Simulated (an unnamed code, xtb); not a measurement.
One start relaxed at several levels (xtb for GFN2-xTB, else the unnamed code in def2-TZVP; the unnamed code runs restricted): CH6F2Si2 (intended: SMILES F[SiH](F)C[SiH3]), torsions set: F1-Si2-C4-Si5 = 180 deg, Si2-C4-Si5-H9 = 0 deg.

```xyz
11

F     -0.7628    -0.0998    -2.8783
Si    -0.7831     0.3844    -1.2629
F     -2.3041     0.0789    -0.6010
C      0.5211    -0.5517    -0.3067
Si     0.5036    -0.0197     1.4839
H     -0.4992     1.8247    -1.1836
H      1.5190    -0.3415    -0.7430
H      0.3134    -1.6395    -0.3692
H     -0.5359     1.0018     1.6776
H      0.2141    -1.1800     2.3397
H      1.8139     0.5425     1.8435
```
Charge 0, spin multiplicity 1.

Bonds are judged by distance (1.2 times the sum of covalent radii, 1.32 for bridging hydrogen, 1.5 where pieces are held stiffly; atoms across a flat four-ring of two O, N, S or halogen bridges, and doubly bridged s-block atoms, are not joined).

```csv
level,first stationary point,lowering from it (kcal/mol),final structure,point group,C–Si bonds (Å),F–Si bonds (Å),C–H bonds (Å),lowest mode (cm⁻¹),"rough cost (core-s, shared machine)"
GFN2-xTB,minimum,0.0,same bonds,C1,1.878 to 1.906,1.601 to 1.604,1.090 to 1.092,38,-
PBE,minimum,0.0,same bonds,C1,1.851 to 1.893,1.610,1.103,39,300
PBE0,minimum,0.0,same bonds,C1,1.839 to 1.880,1.591,1.096,38,500
```

GFN2-xTB: Another start of this set ends 0.61 kcal/mol lower at this level (same bonds; that end against this one: another conformation, F–Si–C–Si torsions 56° against 57/168°; Cs).
